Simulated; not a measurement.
F7+, configuration [He].

Method: non-relativistic Kohn-Sham, LDA (Slater exchange, Perdew-Wang correlation), spin-polarised, spherical densities, point nucleus; computed with a radial shooting solver on a logarithmic mesh with Libxc functionals.

Energy parts (hartree):
part                      energy
total                  -74.91968
kinetic                 74.77881
electron-nucleus      -155.63176
Hartree                 10.73905
exchange-correlation    -4.80577

Orbitals (lengths in bohr, moments of r in powers of bohr; r(90%) holds 90 % of the orbital's charge):
orbital  occ.  eigenvalue (hartree)  <1/r>    <r^2>     <r^4>  r(90%)
1s          2             -32.86780  8.646  0.04121  0.004346   0.313

The highest occupied level is 1s at -894.38 eV. For comparison, the ionisation energy in NIST's Atomic Spectra Database is 953.90 eV (theoretical). In exact Kohn-Sham theory the highest level is minus the ionisation energy, but local and semilocal functionals leave it too shallow, through self-interaction and a potential that decays too fast; potentials with the right tail come closer. The electron density at the nucleus is 427.4 e/bohr^3. The density falls to 0.001 e/bohr^3 at r = 0.76 bohr. Virial ratio -V/T = 2.00188. Summed over all electrons, <r^2> = 0.08241 bohr^2, which gives a Langevin (diamagnetic) susceptibility term of -0.0653 x 10^-6 cm^3/mol.

Run on one thread of a shared host, so times are rough (Arm Neoverse V2): 0.03 s of CPU time, 0.03 s wall, 12 iterations on 2476 mesh points.
